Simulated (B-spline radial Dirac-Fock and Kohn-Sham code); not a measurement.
## Compton profile of U

System: the free uranium atom, [Rn] 5f3 7s2 7p1 (not the ground configuration).

These are calculated numbers from an atomic code on a B-spline grid; the model is the impulse approximation on relativistic Hartree-Fock (Dirac-Fock) wave functions, averaged over the configuration. pz is in atomic units of momentum; subshell profiles are per electron, for a selection of subshells; open shells are spread over both j values by their weights.

| pz | J total | J 2s1/2 | J 4p1/2 | J 7s1/2 | J 7p3/2 |
| --- | --- | --- | --- | --- | --- |
| 0 | 14.77 | 0.0267 | 0.0724 | 1.73 | 1.48 |
| 0.1 | 14.31 | 0.0267 | 0.0724 | 1.52 | 1.46 |
| 0.14 | 13.88 | 0.0267 | 0.0724 | 1.34 | 1.40 |
| 0.2 | 13.07 | 0.0267 | 0.0724 | 1.03 | 1.22 |
| 0.29 | 11.74 | 0.0267 | 0.0724 | 0.602 | 0.812 |
| 0.41 | 10.35 | 0.0267 | 0.0724 | 0.240 | 0.339 |
| 0.58 | 9.323 | 0.0266 | 0.0724 | 0.0883 | 0.0689 |
| 0.83 | 8.383 | 0.0266 | 0.0723 | 0.0772 | 0.0282 |
| 1.2 | 7.018 | 0.0266 | 0.0722 | 0.0363 | 0.0194 |
| 1.7 | 5.812 | 0.0264 | 0.0716 | 0.00720 | 0.00437 |
| 2.4 | 4.783 | 0.0262 | 0.0696 | 0.00522 | 0.00142 |
| 3.4 | 3.495 | 0.0258 | 0.0635 | 0.00187 | 0.000964 |
| 4.9 | 2.455 | 0.0248 | 0.0473 | 0.000561 | 0.000173 |
| 6.9 | 1.822 | 0.0232 | 0.0238 | 0.000318 | 0.000122 |
| 9.8 | 1.125 | 0.0201 | 0.00707 | 6.75e-05 | 3.22e-05 |
| 14 | 0.6087 | 0.0151 | 0.00503 | 4.48e-05 | 1.30e-05 |
| 20 | 0.3078 | 0.00869 | 0.00256 | 7.35e-06 | 5.47e-06 |
| 28 | 0.1463 | 0.00339 | 0.000458 | 5.49e-06 | < 1e-6 |
| 40 | 0.05968 | 0.000893 | 0.000286 | 1.33e-06 | < 1e-6 |
| 58 | 0.02156 | 0.000635 | 0.000156 | < 1e-6 | < 1e-6 |
| 82 | 0.008205 | 0.000491 | 4.53e-05 | < 1e-6 | < 1e-6 |

J(0) = 14.77. The 7s1/2 subshell gives the largest part, 23 %.

Mean momentum ⟨p⟩ by subshell (a.u.): 1s1/2 111, 2s1/2 39.6, 2p1/2 51.3, 2p3/2 41.3, 3s1/2 19.6, 3p1/2 23.3, 3p3/2 20.3, 3d3/2 24.4, 3d5/2 23.5, 4s1/2 10.5, 4p1/2 11.8, 4p3/2 10.6, 4d3/2 11.9, 4d5/2 11.5, 4f5/2 12.5, 4f7/2 12.3, 5s1/2 5.19, 5p1/2 5.58, 5p3/2 5.00, 5d3/2 5.05, 5d5/2 4.88, 5f5/2 3.62, 5f7/2 3.53, 6s1/2 2.21, 6p1/2 2.24, 6p3/2 1.92, 7s1/2 0.646, 7p1/2 0.566, 7p3/2 0.502.
